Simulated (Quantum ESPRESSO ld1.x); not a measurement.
All-electron atom: the einsteinium ion Es3+ in [Rn] 5f8.5 7s1.5 (fractional occupations, a model configuration).

Calculated with ld1.x of Quantum ESPRESSO 7.5: scalar-relativistic Kohn-Sham, PBE, spin-unpolarised, spherical densities, point nucleus.

Energy parts (eV):
| part | energy |
|---|---|
| total | -920524.0 |
| kinetic | 1124682.5 |
| electron-nucleus | -2365326.8 |
| Hartree | 334781.9 |
| exchange-correlation | -14661.6 |

Orbitals (lengths in bohr, moments of r in powers of bohr):
[
 {"orbital": "1s", "occ.": "2", "eigenvalue (eV)": "-139418", "<1/r>": "142.0"},
 {"orbital": "2s", "occ.": "2", "eigenvalue (eV)": "-26862.3", "<1/r>": "33.45"},
 {"orbital": "2p", "occ.": "6", "eigenvalue (eV)": "-21643.8", "<1/r>": "26.56"},
 {"orbital": "3s", "occ.": "2", "eigenvalue (eV)": "-6969.22", "<1/r>": "12.21"},
 {"orbital": "3p", "occ.": "6", "eigenvalue (eV)": "-5546.85", "<1/r>": "10.31"},
 {"orbital": "3d", "occ.": "10", "eigenvalue (eV)": "-4461.86", "<1/r>": "9.473"},
 {"orbital": "4s", "occ.": "2", "eigenvalue (eV)": "-1880.53", "<1/r>": "5.348"},
 {"orbital": "4p", "occ.": "6", "eigenvalue (eV)": "-1418.01", "<1/r>": "4.593"},
 {"orbital": "4d", "occ.": "10", "eigenvalue (eV)": "-1004.74", "<1/r>": "4.144"},
 {"orbital": "4f", "occ.": "14", "eigenvalue (eV)": "-584.199", "<1/r>": "3.806"},
 {"orbital": "5s", "occ.": "2", "eigenvalue (eV)": "-462.900", "<1/r>": "2.470"},
 {"orbital": "5p", "occ.": "6", "eigenvalue (eV)": "-315.030", "<1/r>": "2.099"},
 {"orbital": "5d", "occ.": "10", "eigenvalue (eV)": "-173.771", "<1/r>": "1.768"},
 {"orbital": "6s", "occ.": "2", "eigenvalue (eV)": "-96.1630", "<1/r>": "1.075"},
 {"orbital": "6p", "occ.": "6", "eigenvalue (eV)": "-59.4973", "<1/r>": "0.8513"},
 {"orbital": "5f", "occ.": "8.5", "eigenvalue (eV)": "-44.0704", "<1/r>": "1.261"},
 {"orbital": "7s", "occ.": "1.5", "eigenvalue (eV)": "-27.2726", "<1/r>": "0.4486"}
]

The highest occupied level is 7s at -27.273 eV. The density falls to 0.001 e/bohr^3 at r = 4.10 bohr.

The calculation behind this needed 1.4 s of wall time on one thread (processor not recorded).
